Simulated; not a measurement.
A set of 12 reactions (substitution), with CCSD(T)/CBS values in kJ/mol:

| reaction | ΔE |
| --- | --- |
| `C=C(F)C(F)(F)F` + `O[SiH3]` → `C=C(F)O[SiH3]` + `FC(F)F` | 10.5 |
| `[CH3][Ge]([NH2])([NH2])[NH2]` + `FB(F)[SeH]` → `C[Se]B(F)F` + `[NH2][GeH]([NH2])[NH2]` | 41.8 |
| `FBC(F)Cl` + H₂Te → `FC(Cl)[TeH]` + `BF` | 49.5 |
| `NCC[SiH2]N` + H₂Se → `N[SiH2]C[SeH]` + CH₃NH₂ | -1.3 |
| `C#CC=C` + `C=C(N)S` → `C=CNC(=C)S` + `C#C` | 31.2 |
| `CCCCS` + `B[SiH2]O` → `B[SiH2]OC` + `CCCS` | 53.8 |
| `FCC[SiH3]` + `SS` → `[SiH3]CCSS` + H–F | -53.6 |
| `CC(=O)C(F)F` + CH₃OH → `COC(F)F` + `CC=O` | -6.3 |
| `CC[CH2][ZnH]` + `C=NC(=N)O` → `C=NC(=N)OC` + `C[CH2][ZnH]` | 47.2 |
| `FCC[SiH3]` + `O=CO` → `O=COC[SiH3]` + `CF` | 66.5 |
| `CCOC(F)F` + `[OH][GeH3]` → `CC[O][GeH3]` + `OC(F)F` | 1.1 |
| `CC[SiH](C)F` + `CO[Si]O` → `CO[Si]OC` + `CC[SiH2]F` | 120.0 |

Program: an electronic-structure code. Geometries: PBE0-D4/def2-TZVP. ΔE: electronic, gas phase. CCSD(T)/CBS adds triple-zeta CCSD(T) − MP2 to the extrapolated MP2 energy (def2 sets, frozen cores). This one scheme is used for every species. Functionals use def2-TZVPP. def2 core potentials past Kr. For Ge, Se, Te outer-core shells are correlated without core-valence functions, which leaves a few kJ/mol of doubt a bond. Scalar relativity is left out up to krypton. One conformer a species, not always the lowest.

**Question.** Give the mean, mean absolute and largest difference (level minus CCSD(T)/CBS, kJ/mol) for: PBE-D4, r2SCAN-D4, PBE0-D4, ωB97M-V, B2PLYP, HF/def2-TZVPP, SCS-MP2/def2-TZVPP, CCSD(T)/def2-TZVPP, HF/def2-QZVPP, MP2/def2-QZVPP, SCS-MP2/def2-QZVPP, HF/CBS(def2), MP2/CBS(def2), CCSD/CBS(def2). (Estimate.)

**Answer.** Computed: 
| level | mean | mean absolute | largest |
| --- | --- | --- | --- |
| PBE-D4 | -2.2 | 4.2 | -9.8 |
| r2SCAN-D4 | 0.1 | 4.1 | 12.4 |
| PBE0-D4 | -0.6 | 3.5 | 10.4 |
| ωB97M-V | 0.6 | 3.9 | 12.7 |
| B2PLYP | -1.1 | 5.4 | 18.0 |
| HF/def2-TZVPP | 0.2 | 12.4 | 45.4 |
| SCS-MP2/def2-TZVPP | -1.7 | 2.5 | -6.1 |
| CCSD(T)/def2-TZVPP | 0.0 | 2.7 | 7.8 |
| HF/def2-QZVPP | -0.1 | 12.6 | 45.8 |
| MP2/def2-QZVPP | -0.9 | 3.4 | -13.6 |
| SCS-MP2/def2-QZVPP | -1.5 | 1.9 | -4.1 |
| HF/CBS(def2) | -0.1 | 12.7 | 45.9 |
| MP2/CBS(def2) | -0.8 | 4.1 | -16.6 |
| CCSD/CBS(def2) | 1.0 | 1.3 | 6.6 |

The largest T1 diagnostic in the set is 0.016, for `O=CO` (customary mark 0.02).

CCSD(T)/CBS is a level of theory with its own doubt, and the functionals carry their triple-zeta basis error, so these figures describe this set and don't rank the functionals.

Wall times of runs on species here (2 to 15 atoms): PBE-D4/def2-TZVPP single point (47 runs), 0.2 to 8 s each on 2 to 4 threads, plus one NVIDIA H100 GPU for one of the runs; B97M-V/def2-TZVPP single point (39 runs), 0.45 to 16 s each on 2 to 4 threads; PBE0-D4/def2-TZVP relaxation (47 runs), 0.76 to 57 s each on 2 to 4 threads, plus one NVIDIA H100 GPU for 3 of the runs; PBE0-D4/def2-TZVP vibrational analysis (39 runs), 1.2 s to 4.7 min each on 2 to 4 threads, plus one NVIDIA H100 GPU for 2 of the runs. They ran on various AMD EPYC, Arm Neoverse and Intel Xeon processors (where recorded). Some hosts and some GPUs were shared, so the times are rough. The program was a development build.
